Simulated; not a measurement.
Series AgX(CO): PBE0-D4/def2-SVP single points on relaxed structures, gas phase. Core potentials for Ag, no spin–orbit coupling. Binding counts from free atoms in the multiplicity of their measured ground term, without zero-point energy. Singlets are spin-restricted. Names give formal oxidation states. The structures are stationary points that may keep the symmetry of their start.

```
                 species  atoms    state            geometry  HOMO (eV)  LUMO (eV)  gap (eV)  binding per atom (eV)  point group (within 0.1 Å)
       Ag(CO)Cl (AgCClO)      4  singlet    PBE-D4/def2-TZVP      -7.53      -2.65      4.88                   3.88                         C∞v
     Ag(CO)(CN) (AgC2NO)      5  singlet    PBE0-D4/def2-SVP      -8.27      -2.99      5.28                   4.79                         C∞v
     Ag(CO)(SH) (CHAgOS)      5  singlet  B3LYP-D4/def2-TZVP      -6.10      -2.45      3.66                   3.68                           –
      Ag(CO)Me (C2H3AgO)      7  singlet     PBE-D4/def2-SVP      -6.27      -2.26      4.01                   3.90                         C3v
 Ag(CO)(vinyl) (C3H3AgO)      8  singlet  r2SCAN-D4/def2-SVP      -6.43      -2.31      4.12                   4.24                          Cs
  Ag(CO)(OMe) (C2H3AgO2)      8  singlet   B3LYP-D4/def2-SVP      -6.08      -2.32      3.76                   3.97                           –
  Ag(CO)(SMe) (C2H3AgOS)      8  singlet    PBE0-D4/def2-SVP      -5.66      -2.39      3.27                   3.88                          Cs
Ag(CO)(SeMe) (C2H3AgOSe)      8  singlet     PBE-D4/def2-SVP      -5.55      -2.53      3.02                   3.82                           –
```

Estimate the rows for Ag(CO)H (CHAgO) (singlet, PBE0-D4/def2-TZVP geometry); Ag(CO)F (AgCOF) (singlet, PBE-D4/def2-TZVP geometry); Ag(CO)Br (AgCBrO) (singlet, PBE0-D4/def2-SVP geometry); Ag(CO)(SiH3) (CH3AgOSi) (singlet, PBE0-D4/def2-SVP geometry).


```csv
species,atoms,state,geometry,HOMO (eV),LUMO (eV),gap (eV),binding per atom (eV),point group (within 0.1 Å)
Ag(CO)H (CHAgO),4,singlet,PBE0-D4/def2-TZVP,-6.68,-2.30,4.38,3.57,C∞v
Ag(CO)F (AgCOF),4,singlet,PBE-D4/def2-TZVP,-8.23,-2.55,5.68,3.95,C∞v
Ag(CO)Br (AgCBrO),4,singlet,PBE0-D4/def2-SVP,-7.11,-2.62,4.49,3.82,C∞v
Ag(CO)(SiH3) (CH3AgOSi),7,singlet,PBE0-D4/def2-SVP,-6.40,-2.48,3.92,3.40,C3v
```

The gap (eV) runs from 3.02 (Ag(CO)(SeMe)) to 5.68 (Ag(CO)F).

Timing: 36 of the runs behind this (inputs of 4 to 8 atoms) needed 0.4 to 38 s of wall time each (median 2.1 s), on 2 to 4 threads of various AMD EPYC, Arm Neoverse and Intel Xeon processors. For example: PBE0-D4/def2-SVP single point (12 runs, 4 to 8 atoms), 0.4 to 1.9 s each on 2 to 4 threads; PBE-D4/def2-TZVP relaxation (2 runs, 4 atoms), 3.3 to 4.1 s each on 4 threads; PBE0-D4/def2-TZVP relaxation (4 atoms), 9.5 s on 4 threads; PBE0-D4/def2-SVP relaxation (4 runs, 4 to 8 atoms), 7 to 36 s each on 2 to 4 threads; r2SCAN-D4/def2-SVP relaxation (8 atoms), 25 s on 4 threads; PBE-D4/def2-SVP relaxation (2 runs, 7 to 8 atoms), 23 to 38 s each on 4 threads. This isn't a like-for-like benchmark. The hosts were shared, and the program was a development build.
